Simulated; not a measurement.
The same atomization along the group B, Al, Ga, In.

Computed with an electronic-structure code on PBE0-D4/def2-TZVP structures; ΔE is electronic, products minus reactants. CCSD(T)/CBS is the MP2 limit (def2-TZVPP, def2-QZVPP) plus CCSD(T) − MP2 in def2-TZVPP, frozen cores. Small cases extrapolate CCSD(T) itself. No spin–orbit coupling; open shells (•) take unrestricted orbitals. Spin–orbit coupling would lower the free atoms: a little for Al, B, C; clearly for Ga; strongly for In. Elements past krypton have def2 core potentials. Bonds to Ga, In are less sure, by a few kJ/mol each and by 10 to 20 or more in all where they break to atoms, as the def2 sets lack core-valence functions. Scalar relativity is left out up to krypton.

```
                                 reaction  CCSD(T)/CBS(def2) (kJ/mol)
  `[BH3-][N+]#CC` → 2 C• + B• + 6 H• + N•                        3830
`CC#[N+][AlH3-]` → 2 C• + Al• + 6 H• + N•                        3560
`CC#[N+][GaH3-]` → 2 C• + Ga• + 6 H• + N•                        3475
`CC#[N+][InH3-]` → 2 C• + In• + 6 H• + N•                           ?
```

(1) Fill in the missing values. (Estimate.)

Largest T1 diagnostic: 0.018, for Al•.

Extrapolated directly: `[BH3-][N+]#CC` → 2 C• + B• + 6 H• + N•.

## Answers

(1) The calculation gave: `CC#[N+][InH3-]` → 2 C• + In• + 6 H• + N•: +3367.7 kJ/mol.

For atomizations the MP2-based limit and the directly extrapolated one differ by several kJ/mol either way, and by 10 to 25 for some Ge, Se and Sn compounds, so smaller differences from it don't rank the levels.

Wall times of runs on species here (10 atoms): PBE0-D4/def2-TZVPP single point (4 runs), 1.8 to 6.5 s each on 2 to 4 threads; CCSD(T)/def2-QZVPP single point, 14 s on one NVIDIA H100 GPU, with 2 threads; PBE0-D4/def2-TZVP relaxation (4 runs), 10 to 64 s each on 2 to 4 threads; PBE0-D4/def2-TZVP vibrational analysis (4 runs), 92 s to 4.9 min each on 2 to 4 threads. They ran on AMD EPYC 7R13 or Arm Neoverse V2 (where recorded). Some hosts and some GPUs were shared, and the program was a development build.
